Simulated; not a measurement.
A set of 12 reactions (bond dissociation), with CCSD(T)/CBS values in kJ/mol:

```csv
reaction,ΔE
`C[N]([GeH3])[SiH2]F` → `[GeH3]`• + `C[N][SiH2]F`•,397.7
`CCBO` → `[BH]CC`• + `[OH]`•,651.7
`[F][AlH][O][SiH3]` → `[O][AlH][F]`• + `[SiH3]`•,581.5
`BO[SiH](C)F` → `B[O]`• + `C[SiH]F`•,515.4
`CBC[SiH2]C` → `[CH2]BC`• + `C[SiH2]`•,374.1
`C[O][Al]([F])[Cl]` → `[CH3]`• + `[O][Al]([F])[Cl]`•,432.9
`C[O][In]([OH])[Br]` → `[OH][In][Br]`• + `C[O]`•,318.3
`CO[SiH2][O][GeH3]` → `[O][GeH3]`• + `CO[SiH2]`•,582.0
`O[SiH](Cl)[SiH2]F` → `O[SiH]Cl`• + `F[SiH2]`•,334.6
`F[SiH](F)N[SiH](Cl)Cl` → `[NH][SiH](F)F`• + `Cl[SiH]Cl`•,516.2
`[GeH3][CH2]CBr` → Br• + `[CH2][CH2][GeH3]`•,321.9
`OC[AsH2]` → `[AsH2]`• + `[CH2]O`•,256.1
```

Program: an electronic-structure code. Geometries: PBE0-D4/def2-TZVP. ΔE: electronic, gas phase. CBS: MP2 limit from def2 TZ/QZ plus the TZ coupled-cluster correction, frozen cores. This one scheme is used for every species, atoms too. Functionals use def2-TZVPP. B3LYP here is the variant with VWN-RPA as its local correlation; programs differ in this. Open shells (•) are unrestricted, without spin–orbit coupling. Spin–orbit coupling would lower the free atoms: clearly for Br. Elements past krypton have def2 core potentials. Bonds to As, Br, Ge, In are less sure, by a few kJ/mol each and by 10 to 20 or more in all where they break to atoms, as the def2 sets lack core-valence functions. Scalar relativity is left out up to krypton. Each species was taken in one conformer, which may not be the lowest.

Q: Give the mean, mean absolute and largest difference (level minus CCSD(T)/CBS, kJ/mol) for: PBE-D4, r2SCAN-D4, B3LYP-D4, B2PLYP, PBE, PBE0, HF/def2-TZVPP, MP2/def2-TZVPP, SCS-MP2/def2-TZVPP, CCSD/def2-TZVPP, CCSD(T)/def2-TZVPP, SCS-MP2/def2-QZVPP, HF/CBS(def2), MP2/CBS(def2). (An estimate is asked.)

A: Computed: 
```tsv
level	mean	mean absolute	largest
PBE-D4	-27.6	27.6	-69.4
r2SCAN-D4	-37.1	37.1	-55.9
B3LYP-D4	-31.7	31.7	-58.0
B2PLYP	-24.1	24.1	-37.7
PBE	-35.8	35.8	-76.8
PBE0	-33.5	33.5	-54.5
HF/def2-TZVPP	-135.8	135.8	-168.0
MP2/def2-TZVPP	15.1	17.2	34.9
SCS-MP2/def2-TZVPP	4.9	7.3	26.3
CCSD/def2-TZVPP	-23.0	23.0	-29.5
CCSD(T)/def2-TZVPP	-13.1	13.1	-17.3
SCS-MP2/def2-QZVPP	13.1	13.4	35.1
HF/CBS(def2)	-135.7	135.7	-167.7
MP2/CBS(def2)	28.2	28.4	48.6
```

The largest T1 diagnostic in the set is 0.040, for `B[O]`• (customary mark 0.045).

CCSD(T)/CBS is a level of theory with its own doubt, and the functionals carry their triple-zeta basis error, so these figures describe this set and don't rank the functionals.

Wall times of runs on species here (2 to 16 atoms): PBE-D4/def2-TZVPP single point (35 runs), 0.45 to 9 s each on 2 to 4 threads, plus one NVIDIA H100 GPU for 3 of the runs; r2SCAN-D4/def2-TZVPP single point (35 runs), 0.9 to 26 s each on 2 to 4 threads, plus one NVIDIA H100 GPU for 3 of the runs; MP2/def2-QZVPP single point (26 runs), 3.2 to 40 s each on 2 to 4 threads, plus one NVIDIA H100 GPU for 5 of the runs; PBE0-D4/def2-TZVP vibrational analysis (29 runs), 2.7 s to 4 min each on 2 to 4 threads, plus one NVIDIA H100 GPU for one of the runs. They ran on various AMD EPYC, Arm Neoverse and Intel Xeon processors (where recorded). Some hosts and some GPUs were shared with other jobs. The program was a development build.
